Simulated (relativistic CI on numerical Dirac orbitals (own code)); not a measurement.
## Slater and spin-orbit integrals, Cm38+

Computed by Dirac-Coulomb-Breit CI, KLI orbitals optimised for each configuration, model QED, unscaled Slater integrals (own radial code, finite nucleus).

Slater integrals F^k, G^k are unscaled and averaged over j, outside the closed core [Ar] 3d10; ζ comes from projecting the Hamiltonian with its Breit term on Σ l·s of the shell.

- 4s2 4p6 4d10 4f12: F^2(4f,4f) = 341640, F^4(4f,4f) = 222610, F^6(4f,4f) = 162760, ζ(4f) = 35446 cm⁻¹; <r>(4f) = 0.3067, <r^2>(4f) = 0.1079 (bohr units).
- 4s2 4p6 4d9 4f13: ζ(4d) = 183920, F^2(4d,4f) = 310500, F^4(4d,4f) = 201700, G^1(4d,4f) = 326540, G^3(4d,4f) = 222060, G^5(4d,4f) = 162190, ζ(4f) = 35217 cm⁻¹; <r>(4d) = 0.3224, <r^2>(4d) = 0.1192, <r>(4f) = 0.3071, <r^2>(4f) = 0.1081 (bohr units).
- 4s2 4p6 4d10 4f11 5s: F^2(4f,4f) = 344130, F^4(4f,4f) = 224340, F^6(4f,4f) = 164060, ζ(4f) = 36019, G^3(4f,5s) = 48303 cm⁻¹; <r>(4f) = 0.3048, <r^2>(4f) = 0.1065, <r>(5s) = 0.5451, <r^2>(5s) = 0.3316 (bohr units).

Averages of the first 10 configurations, taken without configuration mixing, which lowers the lowest level and can move excited configurations by several eV; other configurations of the list can lie among them:

```json
{"Configuration": "4s2 4p6 4d10 4f12", "Parity": "even", "States": "91", "Average energy above the lowest level (eV)": "16.9"}
{"Configuration": "4s2 4p6 4d9 4f13", "Parity": "odd", "States": "140", "Average energy above the lowest level (eV)": "420.6"}
{"Configuration": "4s2 4p6 4d10 4f11 5s", "Parity": "odd", "States": "728", "Average energy above the lowest level (eV)": "271.7"}
{"Configuration": "4s2 4p6 4d8 4f14", "Parity": "even", "States": "45", "Average energy above the lowest level (eV)": "827.5"}
{"Configuration": "4s2 4p6 4d10 4f10 5s2", "Parity": "even", "States": "1001", "Average energy above the lowest level (eV)": "540.6"}
{"Configuration": "4s2 4p6 4d10 4f11 5p", "Parity": "even", "States": "2184", "Average energy above the lowest level (eV)": "421.2"}
{"Configuration": "4s2 4p5 4d10 4f13", "Parity": "even", "States": "84", "Average energy above the lowest level (eV)": "844.1"}
{"Configuration": "4s2 4p6 4d10 4f10 5s 5p", "Parity": "odd", "States": "12012", "Average energy above the lowest level (eV)": "686.3"}
{"Configuration": "4s2 4p6 4d9 4f12 5s", "Parity": "even", "States": "1820", "Average energy above the lowest level (eV)": "672.5"}
{"Configuration": "4s 4p6 4d10 4f13", "Parity": "odd", "States": "28", "Average energy above the lowest level (eV)": "1231.1"}
```

Time and hardware: the calculation behind this took 2.8 s of wall time on one thread (processor not recorded).
